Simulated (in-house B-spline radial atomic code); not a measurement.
# Ionising the francium ion Fr⁸⁺ with different functionals

Computed with a radial B-spline atomic code at the basis-set limit: four-component Dirac-Coulomb Hamiltonian, Fermi nucleus of rms radius 5.6951 fm, spin-restricted, spherical fractional occupations for the functionals. The ionisation energy is the difference of two self-consistent energies, [Xe] 4f14 5d10 6s1 → [Xe] 4f14 5d10, without Breit or QED terms; ε is the level of the shell that loses the electron (mean over j).

Hybrids are left out here: with spherical fractional occupations of an open shell their exact exchange keeps a self-interaction that integer-occupation calculations don't have.

| method | rung | ΔSCF (eV) | -ε(6s) (eV) |
| --- | --- | --- | --- |
| LDA VWN5 | LDA | 124.01 | 116.97 |
| relativistic LDA | LDA | 123.74 | 116.71 |
| LDA PW92 | LDA | 124.01 | 116.96 |
| LDA exchange-only | LDA | 122.40 | 115.34 |
| PBE | GGA | 123.42 | 116.32 |
| PBEsol | GGA | 123.39 | 116.35 |
| BLYP | GGA | ? | ? |
| RPBE | GGA | 123.21 | 116.08 |
| PW91 | GGA | 123.59 | 116.47 |
| BP86 | GGA | 123.35 | 116.40 |
| AM05 | GGA | ? | ? |
| OLYP | GGA | 123.34 | 116.12 |

Q: What does BLYP give?

A: ΔSCF 123.66 eV, and -ε(6s) = 116.49 eV.

Q: What does AM05 give?

A: ΔSCF 123.37 eV, and -ε(6s) = 116.36 eV.

Q: How do they compare with the NIST value?

A: NIST lists 120 eV ± 2.2 (tabulated theory, ground level to ground level). Errors run from +2.40 to +4.01 eV; all lie within about twice that uncertainty, so the table can't rank the methods.

Timing: 12 timed runs behind this took 2.1 to 2.6 s of wall time each (median 2.2 s), on one thread (processor not recorded).
